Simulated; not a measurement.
Candidate structures and what became of them. [W(O)2Cl2]+. Multiplicity 2 throughout.

Atoms are numbered as in this geometry, which each start damages in one way:

```xyz
5

W      0.1430    -0.0304     0.0491
O      1.3509    -0.5980    -0.9639
O      0.6371     0.2266     1.6293
Cl    -0.6260     1.8365    -0.7563
Cl    -1.5050    -1.4346     0.0419
```
Charge +1, spin multiplicity 2.

The numbers are results of PBE0/def2-TZVP with def2 ECPs, unrestricted, not measurements.

```
                               start                                                                                                first stationary point  final structure  point group  ΔE (kcal/mol)
-  ---------------------------------  --------------------------------------------------------------------------------------------------------------------  ---------------  -----------  -------------
A     bond W1-Cl4 stretched by 0.9 A  first-order saddle (C2v; mode on O; against the end: O–W 1.74 against 1.70/1.78 Å, and almost equal in total energy)       same bonds           Cs            0.0
B     bond W1-Cl5 stretched by 0.9 A  first-order saddle (C2v; mode on O; against the end: O–W 1.74 against 1.70/1.78 Å, and almost equal in total energy)       same bonds           Cs            0.0
C     all coordinates scaled by 0.88  first-order saddle (C2v; mode on O; against the end: O–W 1.74 against 1.70/1.78 Å, and almost equal in total energy)       same bonds           Cs            0.0
D  positions of O2 and Cl5 exchanged                                                                                                               minimum       same bonds           Cs            0.0
```

A symmetric start tends to keep its symmetry and may stop on a saddle point; such points were followed down their imaginary modes. ΔE is the electronic energy of the final structure above the lowest one found. Bonds are judged by distance (1.2 times the sum of covalent radii, 1.32 for bridging hydrogen, 1.5 where pieces are held stiffly; atoms across a flat four-ring of two O, N, S or halogen bridges, and doubly bridged s-block atoms, are not joined). An optimiser finds the nearest stationary point, so a lower structure may exist.
Spin–orbit coupling is left out, which matters for heavy atoms. The multiplicity was held at 2; other spin states were not compared, and one may lie lower.
